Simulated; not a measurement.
Reactions of `[BH2][GaH][GeH2][CH3]`.

Isolated molecules relaxed with PBE0-D4/def2-TZVP; ΔE leaves out vibrations. CBS: MP2 limit from def2 TZ/QZ plus the TZ coupled-cluster correction, frozen cores. This one scheme is used for every species. Functionals use def2-TZVPP. For Ga, Ge, Se outer-core shells are correlated without core-valence functions, which leaves a few kJ/mol of doubt a bond. Scalar relativity is left out up to krypton. One conformer a species, not always the lowest.

```
                                                                      reaction  CCSD(T)/CBS(def2) (eV)
        `[BH2][GaH][GeH2][CH3]` + `O=CO` → `[CH3][GeH2][O]C=O` + `[BH2][GaH2]`                       ?
           `[BH2][GaH][GeH2][CH3]` + H₂Se → `[CH3][GeH2][SeH]` + `[BH2][GaH2]`                   -0.21
           `[BH2][GaH][GeH2][CH3]` + SiH₄ → `[BH2][GaH][SiH3]` + `[CH3][GeH3]`                       ?
         `[BH2][GaH][GeH2][CH3]` + CH₃NH₂ → `C[NH][GeH2][CH3]` + `[BH2][GaH2]`                    0.41
`[BH2][GaH][GeH2][CH3]` + `C[SiH2]O` → `C[SiH2][O][GeH2][CH3]` + `[BH2][GaH2]`                   -0.05
          `[BH2][GaH][GeH2][CH3]` + `C=N` → `C=[N][GeH2][CH3]` + `[BH2][GaH2]`                    0.39
     `[BH2][GaH][GeH2][CH3]` + `C[SiH3]` → `[BH2][GaH][SiH2]C` + `[CH3][GeH3]`                    0.24
```

(1) Fill in the missing values. (Estimate.)

Largest T1 diagnostic: 0.016, for `O=CO`.

Results:

(1) The program gave: `[BH2][GaH][GeH2][CH3]` + `O=CO` → `[CH3][GeH2][O]C=O` + `[BH2][GaH2]`: -0.03 eV; `[BH2][GaH][GeH2][CH3]` + SiH₄ → `[BH2][GaH][SiH3]` + `[CH3][GeH3]`: +0.20 eV.

Wall-clock times of runs on species here (3 to 15 atoms): PBE0-D4/def2-TZVPP single point (17 runs), 0.45 to 7.5 s each on 2 to 4 threads, plus one NVIDIA H100 GPU for one of the runs; PBE0-D4/def2-TZVP vibrational analysis (15 runs), 4.5 s to 3.5 min each on 2 to 4 threads, plus one NVIDIA H100 GPU for one of the runs. They ran on various AMD EPYC, Arm Neoverse and Intel Xeon processors (where recorded). Some hosts and some GPUs were shared with other jobs. The program was a development build.
